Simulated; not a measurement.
Reactions of C3H8OSi (`C=C[SiH](C)O`).

Isolated molecules relaxed with PBE0-D4/def2-TZVP; ΔE leaves out vibrations. CBS: MP2 limit from def2 TZ/QZ plus the TZ coupled-cluster correction, frozen cores. This one scheme is used for every species. Functionals use def2-TZVPP. Elements past krypton have def2 core potentials. For Br, I outer-core shells are correlated without core-valence functions, which leaves a few kJ/mol of doubt a bond. Scalar relativity is left out up to krypton. One conformer a species, not always the lowest.

| reaction | ωB97M-V (kJ/mol) | PBE0-D4 (kJ/mol) |
| --- | --- | --- |
| `C=C[SiH](C)O` → `CC[Si]OC` | 139 | 138 |
| `C=C[SiH](C)O` + H₂O → `C=C[SiH](O)O` + CH₄ | -119 | -112 |
| `C=C[SiH](C)O` → `CC(C)[Si]O` | 87 | 87 |
| `C=C[SiH](C)O` + dichlorosilane → `C=C[SiH](Cl)Cl` + `C[SiH2]O` | -5 | -6 |
| `C=C[SiH](C)O` + `CO[SiH](Cl)I` → `C=C[SiH](O)I` + `CO[SiH](C)Cl` | -23 | -23 |
| `C=C[SiH](C)O` → `C=CCO[SiH3]` | 133 | 132 |
| `C=C[SiH](C)O` + HBr → `C[SiH](O)Br` + ethylene | -107 | -106 |
| `C=C[SiH](C)O` → `CC1OC[SiH2]1` | 241 | 225 |
| `C=C[SiH](C)O` + `C[SiH](O)O` → `C=C[Si@@H](O)O[Si@@H](C)O` + CH₄ | -138 | -132 |
| `C=C[SiH](C)O` → `CC(C)O[SiH]` | 141 | 143 |

(1) Give the CCSD(T)/CBS values in the same order. (Estimate.)

Largest T1 diagnostic: 0.014, for `CC(C)O[SiH]`.

## Answers

(1) Computed: 151, -116, 97, -6, -21, 134, -108, 251, -138, 152 kJ/mol.

Wall times of runs on species here (2 to 18 atoms): PBE0-D4/def2-TZVPP single point (20 runs), 0.2 to 7 s each on 2 to 4 threads, plus one NVIDIA H100 GPU for one of the runs; PBE0-D4/def2-TZVP vibrational analysis (18 runs), 0.8 s to 5.1 min each on 2 to 4 threads. They ran on various AMD EPYC and Arm Neoverse processors (where recorded). Some hosts and some GPUs were shared with other jobs. The program was a development build.
